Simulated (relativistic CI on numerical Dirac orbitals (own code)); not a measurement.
# Electric-dipole transitions in Es⁵⁰⁺

Computed by Dirac-Coulomb-Breit CI, orbitals from a KLI potential per configuration, QED by a radiative potential, unscaled Slater integrals (own radial code, finite nucleus).

Configuration list (outside the closed core [Ar] 3d10): 4s²4p⁶4d¹⁰4f³, 4s²4p⁶4d⁹4f⁴, 4s²4p⁶4d¹⁰4f²5s, 4s²4p⁵4d¹⁰4f⁴, 4s²4p⁶4d¹⁰4f²5p, 4s²4p⁶4d¹⁰4f5s², 4s4p⁶4d¹⁰4f⁴, 4s²4p⁶4d⁹4f³5s, 4s²4p⁶4d¹⁰4f5s5p, 4s²4p⁶4d¹⁰4f²5d, 4s²4p⁶4d⁹4f²5s², 4s²4p⁶4d¹⁰4f²6s, 4s4p⁶4d¹⁰4f²5s². Levels of other configurations are missing.

```csv
λ vac (nm),Lower,Upper,A (s⁻¹),gf,Branching (%)
3.2061,4s²4p⁶4d¹⁰4f³ ⁴I°9/2 [1],4s²4p⁶4d⁹4f⁴ ⁴H9/2 [187],9.82e+09,1.51e-02,23.8
3.2080,4s²4p⁶4d¹⁰4f³ ⁴I°9/2 [1],4s²4p⁶4d⁹4f⁴ ⁴G11/2 [186],2.27e+10,4.21e-02,85.4
3.2105,4s²4p⁶4d¹⁰4f³ ⁴I°9/2 [1],4s²4p⁶4d⁹4f⁴ ²G9/2 [184],7.39e+09,1.14e-02,24.3
3.2254,4s²4p⁶4d¹⁰4f³ ⁴I°9/2 [1],4s²4p⁶4d⁹4f⁴ ⁴I9/2 [170],1.06e+12,1.65e+00,99.5
3.2256,4s²4p⁶4d¹⁰4f³ ⁴I°9/2 [1],4s²4p⁶4d⁹4f⁴ ²I11/2 [168],9.56e+09,1.79e-02,49.6
3.2390,4s²4p⁶4d¹⁰4f³ ⁴I°9/2 [1],4s²4p⁶4d⁹4f⁴ ⁴F9/2 [159],1.16e+10,1.82e-02,68.0
3.2406,4s²4p⁶4d¹⁰4f³ ⁴I°9/2 [1],4s²4p⁶4d⁹4f⁴ ⁴H11/2 [157],6.67e+09,1.26e-02,32.2
3.2423,4s²4p⁶4d¹⁰4f³ ⁴I°9/2 [1],4s²4p⁶4d⁹4f⁴ ⁴G7/2 [154],3.81e+10,4.80e-02,70.9
3.2437,4s²4p⁶4d¹⁰4f³ ⁴I°9/2 [1],4s²4p⁶4d⁹4f⁴ ⁴I9/2 [153],6.36e+09,1.00e-02,27.6
3.2467,4s²4p⁶4d¹⁰4f³ ⁴I°9/2 [1],4s²4p⁶4d⁹4f⁴ ²F7/2 [148],5.15e+09,6.51e-03,32.3
3.2526,4s²4p⁶4d¹⁰4f³ ⁴I°9/2 [1],4s²4p⁶4d⁹4f⁴ ⁶G11/2 [146],4.10e+09,7.80e-03,60.8
3.2560,4s²4p⁶4d¹⁰4f³ ⁴I°9/2 [1],4s²4p⁶4d⁹4f⁴ ⁴H7/2 [142],6.17e+11,7.84e-01,92.9
3.2683,4s²4p⁶4d¹⁰4f³ ⁴I°9/2 [1],4s²4p⁶4d⁹4f⁴ ²G9/2 [139],4.12e+10,6.60e-02,92.6
3.2707,4s²4p⁶4d¹⁰4f³ ²D°3/2 [2],4s²4p⁶4d⁹4f⁴ ⁴F3/2 [199],3.45e+11,2.21e-01,68.0
3.2710,4s²4p⁶4d¹⁰4f³ ²D°3/2 [2],4s²4p⁶4d⁹4f⁴ ⁴D3/2 [198],3.23e+10,2.07e-02,65.3
3.2712,4s²4p⁶4d¹⁰4f³ ²D°3/2 [2],4s²4p⁶4d⁹4f⁴ ²F5/2 [196],7.81e+09,7.51e-03,27.9
3.2743,4s²4p⁶4d¹⁰4f³ ²D°3/2 [2],4s²4p⁶4d⁹4f⁴ ⁴D3/2 [193],1.87e+10,1.20e-02,37.3
3.2809,4s²4p⁶4d¹⁰4f³ ⁴I°9/2 [1],4s²4p⁶4d⁹4f⁴ ⁴G7/2 [131],3.36e+10,4.34e-02,75.4
3.2863,4s²4p⁶4d¹⁰4f³ ²D°3/2 [2],4s²4p⁶4d⁹4f⁴ ²F5/2 [182],7.27e+10,7.06e-02,87.7
3.2948,4s²4p⁶4d¹⁰4f³ ⁴I°9/2 [1],4s²4p⁶4d⁹4f⁴ ⁴F7/2 [121],1.50e+10,1.95e-02,84.7
3.2949,4s²4p⁶4d¹⁰4f³ ²D°3/2 [2],4s²4p⁶4d⁹4f⁴ ⁴P1/2 [174],9.04e+10,2.94e-02,95.7
3.3081,4s²4p⁶4d¹⁰4f³ ²D°3/2 [2],4s²4p⁶4d⁹4f⁴ ⁴F3/2 [161],4.68e+10,3.07e-02,67.0
3.3090,4s²4p⁶4d¹⁰4f³ ⁴I°9/2 [1],4s²4p⁶4d⁹4f⁴ ²G9/2 [117],1.10e+10,1.80e-02,86.8
3.3146,4s²4p⁶4d¹⁰4f³ ²D°3/2 [2],4s²4p⁶4d⁹4f⁴ ²F5/2 [158],1.15e+10,1.13e-02,44.4
3.3189,4s²4p⁶4d¹⁰4f³ ⁴G°5/2 [3],4s²4p⁶4d⁹4f⁴ ⁴F3/2 [199],1.54e+11,1.02e-01,30.4
3.3213,4s²4p⁶4d¹⁰4f³ ²D°3/2 [2],4s²4p⁶4d⁹4f⁴ ⁴D3/2 [150],5.61e+10,3.71e-02,63.8
3.3330,4s²4p⁶4d¹⁰4f³ ⁴G°5/2 [3],4s²4p⁶4d⁹4f⁴ ⁴D7/2 [183],6.17e+09,8.21e-03,40.7
3.3566,4s²4p⁶4d¹⁰4f³ ⁴I°9/2 [1],4s²4p⁶4d⁹4f⁴ ⁴I9/2 [106],9.51e+09,1.61e-02,90.9
3.3574,4s²4p⁶4d¹⁰4f³ ⁴G°5/2 [3],4s²4p⁶4d⁹4f⁴ ⁴F3/2 [161],1.34e+10,9.07e-03,19.2
3.3627,4s²4p⁶4d¹⁰4f³ ²D°3/2 [2],4s²4p⁶4d⁹4f⁴ ⁴D1/2 [126],3.34e+10,1.13e-02,83.1
3.3710,4s²4p⁶4d¹⁰4f³ ⁴G°5/2 [3],4s²4p⁶4d⁹4f⁴ ⁴D3/2 [150],2.53e+10,1.73e-02,28.8
3.3818,4s²4p⁶4d¹⁰4f³ ⁴G°5/2 [3],4s²4p⁶4d⁹4f⁴ ⁴H7/2 [142],4.41e+10,6.05e-02,6.6
3.4082,4s²4p⁶4d¹⁰4f³ ²D°3/2 [2],4s²4p⁶4d⁹4f⁴ ²F5/2 [113],1.21e+10,1.26e-02,52.0
3.4110,4s²4p⁶4d¹⁰4f³ ⁴I°11/2 [4],4s²4p⁶4d⁹4f⁴ ⁴H13/2 [162],5.06e+09,1.24e-02,56.1
3.4498,4s²4p⁶4d¹⁰4f³ ⁴G°5/2 [3],4s²4p⁶4d⁹4f⁴ ²F7/2 [115],1.09e+10,1.55e-02,62.2
3.4502,4s²4p⁶4d¹⁰4f³ ²G°7/2 [9],4s²4p⁶4d⁹4f⁴ ⁴G9/2 [195],1.22e+10,2.17e-02,61.0
3.4594,4s²4p⁶4d¹⁰4f³ ²G°7/2 [9],4s²4p⁶4d⁹4f⁴ ⁴H9/2 [187],9.82e+09,1.76e-02,23.8
3.4598,4s²4p⁶4d¹⁰4f³ ⁴I°11/2 [4],4s²4p⁶4d⁹4f⁴ ⁴H9/2 [134],6.54e+09,1.17e-02,38.0
3.4638,4s²4p⁶4d¹⁰4f³ ²G°9/2 [5],4s²4p⁶4d⁹4f⁴ ⁴H11/2 [157],9.29e+09,2.01e-02,44.9
3.4646,4s²4p⁶4d¹⁰4f³ ²G°7/2 [9],4s²4p⁶4d⁹4f⁴ ²G9/2 [184],1.05e+10,1.88e-02,34.4
3.4768,4s²4p⁶4d¹⁰4f³ ⁴I°9/2 [1],4s²4p⁶4d⁹4f⁴ ⁴H7/2 [61],6.99e+09,1.01e-02,51.2
3.4878,4s²4p⁶4d¹⁰4f³ ²L°15/2 [10],4s²4p⁶4d⁹4f⁴ ⁴K17/2 [190],1.30e+10,4.27e-02,89.6
3.4976,4s²4p⁶4d¹⁰4f³ ⁴G°7/2 [11],4s²4p⁶4d⁹4f⁴ ⁴H9/2 [187],8.47e+09,1.55e-02,20.5
3.5186,4s²4p⁶4d¹⁰4f³ ⁴D°5/2 [13],4s²4p⁶4d⁹4f⁴ ⁴F7/2 [194],1.12e+10,1.67e-02,31.3
3.7866,4s²4p⁶4d¹⁰4f³ ²L°15/2 [10],4s²4p⁶4d⁹4f⁴ ⁴L17/2 [66],3.96e+09,1.53e-02,92.1
```

Terms are leading LS components. Brackets give the number of a level in order of energy, since labels repeat. The list gives strong lines, with weight on those to low levels, without lines whose two gauges differ by over a factor of 2.5, among the lowest 200 of 2977 levels, so that lines to higher ones, which can be the strongest, are missing. Levels whose partners in the same complex of configurations lie outside the list can be far off, and so can their lines. Rates are taken at the computed energies, electric ones in the length gauge.

At this charge energies of transitions that change n are usually good to better than 1 %, and those within a shell (Δn = 0) to a few per cent.

LS names give the leading component of a level, which can be under half, so a name can repeat, a term be missing and a line seem to break the LS rules.

Timing: the run behind this took 2.3 s (wall time) on one thread (processor not recorded).
